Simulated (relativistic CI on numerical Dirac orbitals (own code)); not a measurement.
**One change at a time: Fr6+**

Base calculation: Dirac-Coulomb-Breit CI, separate exchange-only KLI orbitals for each configuration, model QED, unscaled Slater integrals.

Configurations in the expansion (outside the closed core [Xe] 4f14): 5d¹⁰6s²6p, 5d¹⁰6s6p², 5d¹⁰6s²6d, 5d¹⁰6p³, 5d¹⁰6s²5f, 5d¹⁰6s6p6d, 5d¹⁰6s²6f, 5d¹⁰6s²7s, 5d¹⁰6s²7p, 5d¹⁰6s²6g, 5d¹⁰6s6p6f, 5d¹⁰6s6p5f, 5d¹⁰6s²7d, 5d¹⁰6s5f², 5d¹⁰6p²5f, 5d¹⁰6s²8s, 5d¹⁰6s6p6g, 5d⁹6s²6p5f, 5d¹⁰6s6p7s, 5d¹⁰6p²6d, 5d¹⁰6s²5g, 5d¹⁰6s²8p, 5d¹⁰6s6d², 5d¹⁰6s6p7p, 5d¹⁰6s²8d, 5d⁹6s²6p², 5d⁹6s²6p5g, 5d¹⁰6p5f6d, 5d¹⁰6p²6f, 5d¹⁰6s5f6f, 5d¹⁰6p5f², 5d¹⁰5f²6d, 5d¹⁰5f³, 5d¹⁰5f²6f, 5d¹⁰5f²7s, 5d¹⁰6p6d², 5d¹⁰6d³, 5d¹⁰5f6d², 5d¹⁰6d²6f, 5d¹⁰6d²7s, 5d¹⁰6s5f6d, 5d¹⁰6p6f², 5d¹⁰6d6f², 5d¹⁰5f6f², 5d¹⁰6f³, 5d¹⁰6f²7s. Double excitations out of closed p, d and f shells are left out; levels of such configurations are missing from the list, as are those of other unlisted configurations, and high levels can miss mixing partners. These lack a partner that the ground configuration has and come out too high: 5d⁹6s²6p5f, 5d⁹6s²6p², 5d⁹6s²6p5g, 5d¹⁰6s²7p, 5d¹⁰6s²6g.

Variants: (1) valence Slater integrals scaled by 0.9; (2) one mean potential for all configurations; (3) non-relativistic limit. Shifts of the energy above 5d¹⁰6s²6p ²P°1/2, in cm⁻¹, for the lowest level and the first level of each name with at least 55 % of one term (blank where a level changes its place among those of its configuration and J or its character, or is not in the variant):

| Level | Base | Δ(1) | Δ(2) | Δ(3) |
| --- | --- | --- | --- | --- |
| 5d¹⁰6s²6p ²P°1/2 | 0.0 | 0.0 | 0.0 | 0.0 |
| 5d¹⁰6s²6p ²P°3/2 | 53312.8 | +278.6 | -158.0 | -53312.8 |
| 5d¹⁰6s6p² ⁴P1/2 | 110112.5 | +1530.2 | +95.8 | -36822.3 |
| 5d¹⁰6s6p² ⁴P3/2 | 146945.2 | +2302.8 | +68.1 | -73655.0 |
| 5d¹⁰6s6p² ⁴P5/2 | 159070.3 | +1581.9 | +157.8 | -85780.1 |
| 5d¹⁰6s6p² ²D3/2 | 175473.3 | +539.0 | +298.5 | -78640.3 |
| 5d¹⁰6s6p² ²P1/2 | 185313.4 | -1147.7 | +577.9 |  |
| 5d¹⁰6s²5f ²F°5/2 | 203459.7 | +274.8 | +440.5 | -78916.1 |
| 5d¹⁰6s²5f ²F°7/2 | 204847.2 | +266.0 | +369.0 | -80303.5 |
| 5d¹⁰6s²6d ²D3/2 | 220231.5 | +453.7 | +378.6 | -55645.2 |
| 5d¹⁰6s²6d ²D5/2 | 233339.9 | +67.8 | +474.9 | -68753.5 |
| 5d¹⁰6s6p² ²S1/2 | 241125.0 | -1481.8 | +542.5 |  |
| 5d¹⁰6s6p² ²P3/2 | 243484.1 | -1266.4 | +716.4 | -117762.0 |
| 5d¹⁰6s²7s ²S1/2 | 264664.7 | -566.7 | +84.7 | -27758.2 |

At this charge configurations can still be misplaced by up to about 7 % of their energy. Levels and lines within the n = 5 or 6 shells can be off by up to 10 % or somewhat more, and those that change n by about 2 %, since core polarisation is missing. Levels that differ in their count of f electrons can be misplaced by several ten thousand cm⁻¹, since the correlation energy of f electrons is missing or only estimated; rates across such gaps can be off by orders of magnitude.

Ionisation energy from the two ground configurations alone: base 79.68 eV. The NIST ASD value (theoretical) is 80 eV.

LS names give the leading component of a level, which can be under half, so a name can repeat, a term be missing and a line seem to break the LS rules.

Run times: 4 timed runs behind this took 2 to 6.4 s of wall time each, on one thread of AMD EPYC 7R43 (Zen 3). The hosts were shared with other jobs.
